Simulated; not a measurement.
Reactions of H6O5Si2 (`O[SiH2]O[Si](O)(O)O`).

Gas-phase electronic energies from the program, PBE0-D4/def2-TZVP geometries. CBS: MP2 limit from def2 TZ/QZ plus the TZ coupled-cluster correction, frozen cores. This one scheme is used for every species. Functionals use def2-TZVPP. Elements past krypton have def2 core potentials. For Br, Ga, Ge, In outer-core shells are correlated without core-valence functions, which leaves a few kJ/mol of doubt a bond. Scalar relativity is left out up to krypton. Each species was taken in one conformer, which may not be the lowest. Close contacts that the SMILES don't draw, and that count in the energies: Ga···O 2.20 Å in `O[Si](O)(O)[O][GaH2]`; O···In 2.38 Å in `[CH3][In]([F])[O][Si](O)(O)O`.

| reaction | B2PLYP (kJ/mol) | HF/CBS(def2) (kJ/mol) | CCSD(T)/CBS(def2) (kJ/mol) |
| --- | --- | --- | --- |
| `O[SiH2]O[Si](O)(O)O` + `FCBr` → `O[SiH2]C(F)Br` + `O[Si](O)(O)O` | 149 | 169 | 146 |
| `O[SiH2]O[Si](O)(O)O` + CH₃OH → `CO[Si](O)(O)O` + `O[SiH2]O` | 27 | 32 | 29 |
| `O[SiH2]O[Si](O)(O)O` + `[OH][GaH2]` → `O[Si](O)(O)[O][GaH2]` + `O[SiH2]O` | -2 | 5 | -5 |
| `O[SiH2]O[Si](O)(O)O` + `BN` → `BN[SiH2]O` + `O[Si](O)(O)O` | 76 | 81 | 75 |
| `O[SiH2]O[Si](O)(O)O` + H₂S → `O[Si](O)(O)S` + `O[SiH2]O` | 77 | 96 | 78 |
| `O[SiH2]O[Si](O)(O)O` + `[F][GeH3]` → `O[SiH2][GeH2][F]` + `O[Si](O)(O)O` | 128 | 154 | 127 |
| `O[SiH2]O[Si](O)(O)O` + `N[SiH](O)Cl` → `O[SiH2]N[SiH](O)Cl` + `O[Si](O)(O)O` | 64 | 74 | 61 |
| `O[SiH2]O[Si](O)(O)O` + `OCS` → `O[SiH2]OCS` + `O[Si](O)(O)O` | 8 | 19 | 9 |
| `O[SiH2]O[Si](O)(O)O` + `[CH3][In]([OH])[F]` → `[CH3][In]([F])[O][Si](O)(O)O` + `O[SiH2]O` | -23 | -16 | -34 |
| `O[SiH2]O[Si](O)(O)O` + `O[SiH](O)S` → `O[SiH2]S[SiH](O)O` + `O[Si](O)(O)O` | 55 | 77 | 51 |

Largest T1 diagnostic: 0.016, for `[CH3][In]([OH])[F]`.

Wall-clock times of runs on species here (3 to 14 atoms): PBE0-D4/def2-TZVPP single point (23 runs), 0.25 to 14 s each on 2 to 4 threads, plus one NVIDIA H100 GPU for 5 of the runs; PBE0-D4/def2-TZVP vibrational analysis (17 runs), 2.9 s to 4.1 min each on 2 to 4 threads, plus one NVIDIA H100 GPU for 2 of the runs. They ran on various AMD EPYC, Arm Neoverse and Intel Xeon processors (where recorded). Some hosts and some GPUs were shared with other jobs. The program was a development build.
